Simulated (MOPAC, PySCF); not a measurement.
The same groups moved round the core (norbornane vinyl). Gas-phase values, no solvent. One relaxed conformer stands for each flexible species; it need not be the lowest. Strings in code marks are SMILES.

Quantity: electronic energy of isomers of C9H14 relative to `C=C[C@]12CC[C@H](CC1)C2` (C–C–C–C torsion 119°), in kcal/mol. Semi-empirical values (MOPAC) are differences of heats of formation.

Level 1: TPSSh-D3(BJ)/def2-TZVP // PBE0-D3(BJ)/def2-SVP (PySCF)
Level 2: M06-2X/6-31G* // PBE0-D3(BJ)/def2-SVP (PySCF)
Level 3: frozen-core MP2/6-31G* // PBE0-D3(BJ)/def2-SVP (PySCF)
Level 4: PM7 // PBE0-D3(BJ)/def2-SVP (MOPAC)

| species | level 1 | level 2 | level 3 | level 4 |
|---|---|---|---|---|
| `C=C[C@H]1[C@H]2CC[C@@H]1CC2` (C–C–C–C torsion 126°) | 0.89 | 1.44 | 1.63 | 2.02 |
| `C=C[C@@H]1C[C@@H]2CC[C@H]1C2` (C–C–C–C torsion 128°) | 1.34 | 1.83 | 2.26 | 2.35 |
